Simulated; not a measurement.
`C[SiH2][SiH2][SiH3]` + NH₃ → `N[SiH2][SiH2][SiH3]` + CH₄  (ligand exchange at the Si–C bond)

Computed with an electronic-structure code on PBE0-D4/def2-TZVP structures; ΔE is electronic, products minus reactants. CBS: MP2 limit from def2 TZ/QZ plus the TZ coupled-cluster correction, frozen cores. This one scheme is used for every species. One conformer a species, not always the lowest.

```csv
species,CCSD(T)/CBS(def2) energy (Eh)
`C[SiH2][SiH2][SiH3]`,-911.30243
NH₃,-56.50880
`N[SiH2][SiH2][SiH3]`,-927.36617
CH₄,-40.46206
```

Problem. Work out ΔE.

Solution. ΔE = (-927.36617) + (-40.46206) − (-911.30243) − (-56.50880) = -0.01700 Eh = -44.6 kJ/mol.

Largest T1 diagnostic among the species: 0.012.

In def2-TZVPP, CCSD(T) changes the Hartree–Fock value by +11.4 kJ/mol (the triples alone add +1.4 kJ/mol) and MP2 changes it by +9.5 kJ/mol.

Wall-clock times of runs on species here: CCSD(T)/def2-TZVPP single point (4 runs), 0.55 s to 2.7 min each. They ran on 2 to 4 threads of various AMD EPYC and Arm Neoverse processors (where recorded). Some shared hosts; development build.
